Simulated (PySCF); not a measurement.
# 17O chemical shifts

Non-relativistic Hamiltonian, one averaged value for each set of equivalent atoms, a single conformation, gas phase. Geometry: GFN2-xTB; NMR shieldings at PBE0/pcSseg-1/GIAO; PySCF 2.14.

Shieldings were converted by a linear fit to measured shifts: 17O: δ = 266.70 − 0.911σ (rms 10.7 ppm, 155 shifts, 12.2 ppm with the 3 outliers that the fit left out vs liquid water, solution or neat liquid). Occasional misses reach two or three times the rms, and more in compound classes unlike the fitted ones.

Give the 17O shifts of `CCO[Si@@H]1C[SiH2][C@H](F)C1`, `CSc1cpc(C(C)C)o1`, `C=C(F)C[Si@](C)([SiH3])OC`, `CCO[SiH2]C/C([SiH3])=C/F`, `CCO[Si]1(N)OCCCO1`.

Answers


```csv
compound,environment,δ (ppm)
CCO[Si@@H]1C[SiH2][C@H](F)C1,"oxygen bonded to C, Si",3.1
CSc1cpc(C(C)C)o1,aromatic ring oxygen,281.6
C=C(F)C[Si@](C)([SiH3])OC,"oxygen bonded to C, Si",-22.3
CCO[SiH2]C/C([SiH3])=C/F,"oxygen bonded to C, Si",-12.4
[CH3:1][CH2:2][O:3][Si:4]1([NH2:5])[O:6][CH2:7][CH2:8][CH2:9][O:10]1,"O3: oxygen bonded to C, Si",21.9
[CH3:1][CH2:2][O:3][Si:4]1([NH2:5])[O:6][CH2:7][CH2:8][CH2:9][O:10]1,"O6/10: oxygen bonded to C, Si, in a 6-membered ring (×2)",8.3
```

Cost: 5 timed runs behind this (PBE0/pcSseg-1 NMR shielding; inputs of 21 to 23 atoms) took 42 s to 5 min of wall time each (median 92 s), on one thread of various AMD EPYC, Arm Neoverse and Intel Xeon processors. The hosts were shared, so the times are rough.
